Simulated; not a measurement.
Fm37+, 63 electrons, occupied as [Kr] 4d10 4f14 5s2 5p1.

All-electron calculation, Dirac Kohn-Sham, BLYP, spin-unpolarised, spherical densities, finite nucleus; open shells fill j = l - 1/2 first; Fermi nuclear charge, rms radius 5.89 fm (estimated from 0.836 A^(1/3) + 0.57 fm). Program: a radial shooting solver on a logarithmic mesh with Libxc functionals.

Energy parts (eV):
total: -930991.37
kinetic: 1202850.30
electron-nucleus: -2379710.95
Hartree: 259818.53
exchange-correlation: -13949.26

Orbitals (lengths in bohr, moments of r in powers of bohr; <r^-3> diverges for s and p1/2; r(90%) holds 90 % of the orbital's charge):
orbital  occ.  eigenvalue (eV)  r(90%)  <r^-3>
1s1/2       2        -143404.1  0.0225       -
2s1/2       2        -28669.97  0.0789       -
2p1/2       2        -27815.35  0.0677       -
2p3/2       4        -21963.20  0.0828   48110
3s1/2       2        -8312.848   0.191       -
3p1/2       2        -7913.126   0.183       -
3p3/2       4        -6530.030   0.211   12440
3d3/2       4        -5901.181   0.188    2236
3d5/2       6        -5634.642   0.195    1631
4s1/2       2        -3058.453   0.396       -
4p1/2       2        -2871.302   0.395       -
4p3/2       4        -2486.230   0.446    3545
4d3/2       4        -2190.576   0.445   614.4
4d5/2       6        -2120.884   0.459   436.1
4f5/2       6        -1733.635   0.443   115.5
4f7/2       8        -1713.639   0.449   107.0
5s1/2       2        -1498.791   0.730       -
5p1/2       1        -1415.298   0.744       -
5p3/2       0        -1286.047   0.815    1237
5d3/2       0        -1155.953   0.847   209.7
5d5/2       0        -1132.227   0.865   150.5
6s1/2       0        -905.3493    1.18       -

The highest occupied level is 5p1/2 at -1415.3 eV. Summed over all electrons, <r^2> = 4.552 bohr^2, which gives a Langevin (diamagnetic) susceptibility term of -3.61 x 10^-6 cm^3/mol. The density falls to 0.001 e/bohr^3 at r = 1.18 bohr.

Time and hardware: the run behind this took 0.12 s of wall time on one thread (processor not recorded).
